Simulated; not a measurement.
Values are calculated unless marked as measured or tabulated.
All-electron atom: K IV in [Ne] 3s2 3p2 4p2 (not the ground configuration). Level of theory: scalar-relativistic Kohn-Sham, SOGGA, spin-polarised, spherical densities, point nucleus; open shells are filled with parallel spins first (a radial shooting solver on a logarithmic mesh with Libxc functionals).

Local quantities along the radius. ELF = 1/(1 + alpha^2) is the electron localisation function; alpha = (tau - tau_W)/tau_unif compares the Pauli kinetic energy density with that of the uniform gas (summed over spins); r v_xc is r times the local exchange-correlation potential of spin up (hartree bohr); -r V(r) is the screened charge that the Kohn-Sham potential of spin up presents (atomic units); s = |grad rho|/(2 (3 pi^2)^(1/3) rho^(4/3)) is the reduced gradient. tau is taken from the large components.

| r (bohr) | ELF | alpha | r v_xc | -r V(r) | s |
|---|---|---|---|---|---|
| 0.003399 | 1.000 | 0.01229 | -0.07400 | 18.83 | 0.4369 |
| 0.003895 | 1.000 | 0.01250 | -0.08138 | 18.80 | 0.4327 |
| 0.004426 | 1.000 | 0.01277 | -0.08923 | 18.77 | 0.4298 |
| 0.005031 | 1.000 | 0.01309 | -0.09805 | 18.73 | 0.4281 |
| 0.005718 | 1.000 | 0.01350 | -0.1079 | 18.69 | 0.4273 |
| 0.006499 | 1.000 | 0.01400 | -0.1190 | 18.65 | 0.4276 |
| 0.007445 | 1.000 | 0.01465 | -0.1321 | 18.59 | 0.4290 |
| 0.008462 | 1.000 | 0.01540 | -0.1458 | 18.53 | 0.4314 |
| 0.009618 | 1.000 | 0.01631 | -0.1609 | 18.47 | 0.4350 |
| 0.01093 | 1.000 | 0.01743 | -0.1776 | 18.39 | 0.4397 |
| 0.01242 | 1.000 | 0.01881 | -0.1958 | 18.30 | 0.4458 |
| 0.01423 | 1.000 | 0.02065 | -0.2169 | 18.20 | 0.4539 |
| 0.01618 | 0.999 | 0.02284 | -0.2384 | 18.09 | 0.4632 |
| 0.01839 | 0.999 | 0.02564 | -0.2614 | 17.96 | 0.4743 |
| 0.0209 | 0.999 | 0.02924 | -0.2858 | 17.82 | 0.4876 |
| 0.02394 | 0.999 | 0.03431 | -0.3131 | 17.66 | 0.5045 |
| 0.02721 | 0.998 | 0.04075 | -0.3396 | 17.48 | 0.5233 |
| 0.03093 | 0.998 | 0.04955 | -0.3666 | 17.28 | 0.5455 |
| 0.03515 | 0.996 | 0.06187 | -0.3935 | 17.06 | 0.5716 |
| 0.03995 | 0.994 | 0.07957 | -0.4196 | 16.82 | 0.6021 |
| 0.04577 | 0.989 | 0.1077 | -0.4456 | 16.53 | 0.6397 |
| 0.05202 | 0.978 | 0.1483 | -0.4675 | 16.24 | 0.6803 |
| 0.05912 | 0.957 | 0.2117 | -0.4859 | 15.92 | 0.7249 |
| 0.0672 | 0.911 | 0.3123 | -0.5001 | 15.57 | 0.7712 |
| 0.07637 | 0.818 | 0.4724 | -0.5098 | 15.20 | 0.8128 |
| 0.0875 | 0.647 | 0.7383 | -0.5153 | 14.77 | 0.8384 |
| 0.09945 | 0.457 | 1.091 | -0.5174 | 14.33 | 0.8244 |
| 0.113 | 0.313 | 1.483 | -0.5188 | 13.86 | 0.7527 |
| 0.1285 | 0.248 | 1.742 | -0.5260 | 13.37 | 0.6217 |
| 0.146 | 0.258 | 1.697 | -0.5518 | 12.86 | 0.4682 |
| 0.1673 | 0.349 | 1.365 | -0.6074 | 12.31 | 0.3434 |
| 0.1901 | 0.499 | 1.002 | -0.6731 | 11.78 | 0.2938 |
| 0.2161 | 0.657 | 0.7231 | -0.7371 | 11.23 | 0.3029 |
| 0.2456 | 0.769 | 0.5474 | -0.7932 | 10.66 | 0.3511 |
| 0.2791 | 0.832 | 0.4493 | -0.8353 | 10.09 | 0.4246 |
| 0.3198 | 0.859 | 0.4052 | -0.8590 | 9.497 | 0.5252 |
| 0.3634 | 0.853 | 0.4146 | -0.8572 | 8.953 | 0.6427 |
| 0.4131 | 0.804 | 0.4945 | -0.8300 | 8.429 | 0.7853 |
| 0.4695 | 0.659 | 0.7197 | -0.7795 | 7.927 | 0.9457 |
| 0.5336 | 0.387 | 1.260 | -0.7173 | 7.448 | 1.077 |
| 0.6113 | 0.166 | 2.243 | -0.6487 | 6.960 | 1.047 |
| 0.6948 | 0.125 | 2.649 | -0.6263 | 6.554 | 0.7674 |
| 0.7897 | 0.225 | 1.858 | -0.7391 | 6.290 | 0.4783 |
| 0.8975 | 0.510 | 0.9806 | -0.8348 | 6.019 | 0.4141 |
| 1.02 | 0.761 | 0.5610 | -0.8952 | 5.736 | 0.5251 |
| 1.169 | 0.832 | 0.4500 | -0.9152 | 5.429 | 0.7417 |
| 1.328 | 0.750 | 0.5776 | -0.8739 | 5.123 | 1.008 |
| 1.51 | 0.438 | 1.132 | -0.7827 | 4.807 | 1.298 |
| 1.716 | 0.129 | 2.596 | -0.6799 | 4.508 | 1.440 |
| 1.966 | 0.062 | 3.893 | -0.5508 | 4.191 | 1.064 |
| 2.234 | 0.134 | 2.538 | -0.7156 | 4.191 | 0.5417 |
| 2.539 | 0.393 | 1.243 | -0.8138 | 4.142 | 0.4825 |
| 2.886 | 0.624 | 0.7763 | -0.8897 | 4.094 | 0.7403 |
| 3.28 | 0.684 | 0.6802 | -0.8562 | 3.968 | 1.173 |
| 3.758 | 0.623 | 0.7784 | -0.6941 | 3.745 | 1.833 |
| 4.271 | 0.466 | 1.070 | -0.5400 | 3.560 | 2.772 |
| 4.854 | 0.252 | 1.723 | -0.4845 | 3.491 | 4.313 |
| 5.517 | 0.086 | 3.264 | -0.4553 | 3.457 | 7.196 |
| 6.27 | 0.018 | 7.452 | -0.3206 | 3.321 | 13.04 |
| 7.184 | 0.002 | 22.45 | -0.1889 | 3.189 | 27.03 |
| 8.165 | 0.000 | 80.06 | -0.1006 | 3.101 | 59.62 |

On this mesh the ELF has minima near r = 0.13, 0.69, 2.0 bohr, which separate the shells, and maxima near 0.32 (0.86), 1.2 (0.83), 3.3 (0.68).

The run behind this took 0.16 s of wall time on one thread (processor not recorded).
